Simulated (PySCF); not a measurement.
H2Be (SMILES [BeH2]), singlet, geometry from GFN2-xTB (such geometries of metal compounds can be far from the true shape).

The PySCF input:
```python
from pyscf import gto, scf, dft

mol = gto.M(
    atom='''
Be    0.000000    0.000000    0.000000
H     0.000000    0.000000    1.279391
H    -0.000000   -0.000000   -1.279391
''',
    basis='cc-pvdz',
    charge=0,
    spin=0,
    verbose=5,
)

mf = dft.RKS(mol)
mf.xc = 'r2scan'
mf.kernel()
```

### Question
What HOMO energy does R2SCAN/cc-pVDZ (PySCF) give?

### Answer
-7.83 eV

### Question
What nuclear repulsion energy does R2SCAN/cc-pVDZ give?

### Answer
3.5157 Eh

### Question
What is the computed Mulliken (on the basis functions themselves) charges in atom order (R2SCAN/cc-pVDZ)?

### Answer
Be1 0.14, H2 -0.07, H3 -0.07

### Question
What is the computed number of basis functions (R2SCAN/cc-pVDZ)?

### Answer
24

### Question
What is the computed dipole moment (R2SCAN/cc-pVDZ)?

### Answer
0.00 D

### Question
What is the computed total energy (R2SCAN/cc-pVDZ)?

### Answer
-15.8831 Eh
